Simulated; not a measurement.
Results at the PBE0-D4/def2-TZVP geometry: HOMO–LUMO gap (PBE/def2-TZVPP) 6.39 eV; HOMO energy (ωB97M-V/def2-TZVPP) -10.19 eV; LUMO energy (PBE/def2-TZVPP) -0.43 eV.

Each molecule was computed in one conformer, which needn't be the lowest.

(1) Which molecule gave them?
A. `C[SiH2]O[SiH2]Cl`
B. `CN([SiH2]O)[SiH](F)F`
C. `C[SiH2][SiH2]F`
D. `[SiH3]CC[SiH3]`

## Answers

(1) D. The others give `C[SiH2][SiH2]F`: 5.49, -10.10, -1.37; `C[SiH2]O[SiH2]Cl`: 6.60, -10.93, -0.68; `CN([SiH2]O)[SiH](F)F`: 5.96, -10.29, -0.61.

Wall times of runs on species here: PBE0-D4/def2-TZVP vibrational analysis (2 runs), 95 s to 5.6 min each. They ran on 4 threads of AMD EPYC 7B13 or Arm Neoverse N1. Shared hosts; development build.
